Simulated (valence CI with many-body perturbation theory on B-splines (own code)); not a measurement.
# Mt LXXVIII: electric-dipole lines

Computed by relativistic CI+MBPT: four valence electrons over a frozen Dirac-Fock core [Ar] 3d10, a basis of 11 s, 11 p, 10 d, 8 f, 5 g, 2 h functions for each j, with the one-electron correlation potential Σ1 (screened to all orders), the two-electron term Σ2, the three-electron term Σ3, Breit, model QED; selected single and double excitations, second order for the rest, scaled by the run's own slope (own B-spline code, finite nucleus).

The last digits are not significant, and no measured levels were compared; by estimate large intervals hold to a few tenths of a per cent, small ones and those within an open d or f shell to about a per cent. Among the levels kept, up to 590 cm⁻¹ of a level comes from second order outside the variational space, and about a tenth of that is noise between levels of different J, which matters for small intervals.

Lines 1 to 50 of 564 in falling wavelength, among levels below 2746.8 eV, chosen from the strongest by gf and those to the six lowest levels. Wavelengths and rates use the calculated energies. Electric multipoles are in the length gauge, E1 and E2 with the static RPA response of the core. Weak lines are less certain than strong ones. Lines between different terms over intervals too small for the method are left out, as are lines whose strength nearly cancels. Where a level lies close to another of its J and parity, the split of strength between their lines is uncertain. The highest levels of a list are the least certain.

Levels are named by their leading jj configuration (3d3/2^4 stands for four electrons in 3d with j = 3/2), which in mixed levels can hold well under half, so a name can repeat and another be missing. Letters in brackets count levels of one name in rising energy.

```tsv
λ vac (Å)	Upper	Lower	A (s⁻¹)	S (a.u.) with core polarisation	S without
74.45	(4s 4p1/2 4d3/2^2) J=3	(4s^2 4d3/2^2) J=2	2.94e+10	4.18e-02	4.40e-02
69.99	(4s 4p1/2^2 4d3/2) J=2	(4s^2 4p1/2 4d3/2) J=1	3.16e+10	2.67e-02	2.81e-02
69.75	(4s 4p1/2 4p3/2 4d3/2) J=4	(4s^2 4p3/2 4d3/2) J=3	3.57e+10	5.37e-02	5.65e-02
69.29	(4s 4p1/2 4d3/2 4d5/2) J=5	(4s^2 4d3/2 4d5/2) J=4	3.92e+10	7.07e-02	7.42e-02
67.75	(4s 4p1/2 4p3/2 4f5/2) J=5	(4s^2 4p3/2 4f5/2) J=4	4.30e+10	7.26e-02	7.62e-02
65.31	(4s 4p1/2 4d5/2^2) J=5	(4s^2 4d5/2^2) J=4	5.12e+10	7.75e-02	8.14e-02
64.93	(4s 4p1/2 4p3/2 4f7/2) J=6	(4s^2 4p3/2 4f7/2) J=5	5.98e+10	1.05e-01	1.10e-01
64.65	(4s 4p1/2 4d3/2 4d5/2) J=3 [b]	(4s^2 4d3/2 4d5/2) J=3	3.36e+10	3.13e-02	3.29e-02
64.65	(4s 4p1/2 4p3/2 4d3/2) J=2 [b]	(4s^2 4p3/2 4d3/2) J=2	3.63e+10	2.42e-02	2.54e-02
64.52	(4s 4p1/2 4p3/2 4d5/2) J=5	(4s^2 4p3/2 4d5/2) J=4	4.78e+10	6.97e-02	7.33e-02
64.14	(4s 4p1/2 4p3/2 4f7/2) J=5 [b]	(4s^2 4p3/2 4f7/2) J=4	5.18e+10	7.42e-02	7.78e-02
63.90	(4s 4p1/2 4d5/2^2) J=3 [a]	(4s^2 4d5/2^2) J=2	5.49e+10	4.95e-02	5.20e-02
63.68	(4s 4p1/2 4p3/2 4f7/2) J=4 [b]	(4s^2 4p3/2 4f7/2) J=3	4.08e+10	4.67e-02	4.90e-02
63.59	(4s 4p1/2^2 4p3/2) J=2	(4s^2 4p1/2 4p3/2) J=2	4.22e+10	2.68e-02	2.81e-02
63.36	(4s 4p1/2 4p3/2 4d5/2) J=4 [c]	(4s^2 4p3/2 4d5/2) J=3	3.62e+10	4.09e-02	4.29e-02
63.35	(4s 4p1/2 4p3/2^2) J=3	(4s^2 4p3/2^2) J=2	4.69e+10	4.12e-02	4.33e-02
63.25	(4s 4p1/2^2 4f5/2) J=3	(4s^2 4p1/2 4f5/2) J=2	6.15e+10	5.38e-02	5.64e-02
63.06	(4p1/2^2 4p3/2 4d5/2) J=4	(4s 4p1/2 4p3/2 4d5/2) J=3 [c]	3.48e+10	3.87e-02	4.07e-02
62.91	(4s 4p1/2^2 4d5/2) J=3	(4s^2 4p1/2 4d5/2) J=3	4.23e+10	3.64e-02	3.82e-02
62.68	(4p1/2^2 4p3/2 4d5/2) J=3	(4s 4p1/2 4p3/2 4d5/2) J=2 [d]	3.81e+10	3.24e-02	3.41e-02
62.48	(4s 4p1/2 4p3/2 4f5/2) J=3 [c]	(4s^2 4p3/2 4f5/2) J=3	3.74e+10	3.15e-02	3.31e-02
62.32	(4s 4p1/2 4p3/2 4f5/2) J=4 [c]	(4s^2 4p3/2 4f5/2) J=4	5.43e+10	5.84e-02	6.13e-02
62.22	(4s 4p1/2 4p3/2 4f7/2) J=3 [b]	(4s^2 4p3/2 4f7/2) J=3	4.14e+10	3.44e-02	3.62e-02
62.21	(4s 4p1/2 4p3/2 4d5/2) J=3 [b]	(4s^2 4p3/2 4d5/2) J=2	3.88e+10	3.23e-02	3.39e-02
62.16	(4s 4p1/2^2 4d5/2) J=3	(4s^2 4p1/2 4d5/2) J=2	5.77e+10	4.79e-02	5.03e-02
62.02	(4p1/2^2 4p3/2^2) J=2	(4s 4p1/2 4p3/2^2) J=2 [b]	3.99e+10	2.35e-02	2.47e-02
61.95	(4s 4p1/2 4d3/2^2) J=2 [b]	(4s^2 4d3/2^2) J=2	4.45e+10	2.61e-02	2.74e-02
61.92	(4s 4p1/2 4p3/2 4f5/2) J=3 [d]	(4s^2 4p3/2 4f5/2) J=2	3.80e+10	3.11e-02	3.26e-02
61.85	(4s 4p1/2^2 4f7/2) J=4	(4s^2 4p1/2 4f7/2) J=4	4.78e+10	5.02e-02	5.27e-02
61.85	(4s 4p1/2 4p3/2 4d3/2) J=3 [c]	(4s^2 4p3/2 4d3/2) J=3	6.31e+10	5.16e-02	5.41e-02
61.78	(4p1/2^2 4p3/2 4d5/2) J=3	(4s 4p1/2 4p3/2 4d5/2) J=3 [d]	4.50e+10	3.67e-02	3.86e-02
61.62	(4s 4p1/2^2 4f7/2) J=4	(4s^2 4p1/2 4f7/2) J=3	8.39e+10	8.72e-02	9.12e-02
61.46	(4s 4p1/2^2 4p3/2) J=2	(4s^2 4p1/2 4p3/2) J=1	4.68e+10	2.68e-02	2.81e-02
61.38	(4s 4p1/2 4d5/2^2) J=2 [b]	(4s^2 4d5/2^2) J=2	5.20e+10	2.97e-02	3.11e-02
60.86	(4p1/2^2 4p3/2 4d3/2) J=2	(4s 4p1/2 4p3/2 4d3/2) J=2 [b]	4.97e+10	2.76e-02	2.90e-02
60.86	(4p1/2^2 4p3/2 4d5/2) J=4	(4s 4p1/2 4p3/2 4d5/2) J=4 [b]	2.99e+10	2.99e-02	3.14e-02
60.79	(4s 4p1/2^2 4d3/2) J=1	(4s^2 4p1/2 4d3/2) J=2	9.37e+10	3.12e-02	3.27e-02
60.76	(4s 4p1/2 4p3/2 4d5/2) J=2 [c]	(4s^2 4p3/2 4d5/2) J=1	5.94e+10	3.29e-02	3.45e-02
60.72	(4p1/2^2 4p3/2 4d3/2) J=1	(4s 4p1/2 4p3/2 4d3/2) J=1 [c]	7.27e+10	2.41e-02	2.53e-02
60.62	(4s 4p1/2 4p3/2 4f7/2) J=2 [c]	(4s^2 4p3/2 4f7/2) J=2	4.17e+10	2.29e-02	2.40e-02
60.62	(4s 4p1/2^2 4f5/2) J=2	(4s^2 4p1/2 4f5/2) J=3	9.61e+10	5.28e-02	5.54e-02
60.38	(4p1/2^2 4p3/2 4d3/2) J=3	(4s 4p1/2 4p3/2 4d3/2) J=3 [c]	7.73e+10	5.88e-02	6.17e-02
60.35	(4s 4p1/2 4d5/2^2) J=4 [b]	(4s^2 4d5/2^2) J=4	5.45e+10	5.32e-02	5.58e-02
60.27	(4s 4p1/2 4p3/2 4d5/2) J=2 [b]	(4s^2 4p3/2 4d5/2) J=2	5.09e+10	2.75e-02	2.89e-02
59.82	(4s 4p1/2^2 4f7/2) J=3	(4s^2 4p1/2 4f7/2) J=4	9.27e+10	6.86e-02	7.19e-02
59.77	(4s 4p1/2^2 4f5/2) J=3	(4s^2 4p1/2 4f5/2) J=3	5.71e+10	4.21e-02	4.42e-02
59.41	(4s 4p1/2 4d5/2^2) J=3 [b]	(4s^2 4d5/2^2) J=4	6.70e+10	4.85e-02	5.09e-02
59.29	(4s 4p1/2 4p3/2 4f7/2) J=3 [d]	(4s^2 4p3/2 4f7/2) J=2	8.21e+10	5.91e-02	6.19e-02
59.08	(4p1/2^2 4p3/2 4d5/2) J=1	(4s 4p1/2 4p3/2 4d5/2) J=2 [c]	1.07e+11	3.26e-02	3.42e-02
58.86	(4p1/2^2 4p3/2 4d5/2) J=2	(4s 4p1/2 4p3/2 4d5/2) J=2 [b]	6.56e+10	3.30e-02	3.47e-02
```

Run time: the calculation behind this took 2.8 min (wall time) on one thread of AMD EPYC 7R43 (Zen 3). The host was shared with other jobs.
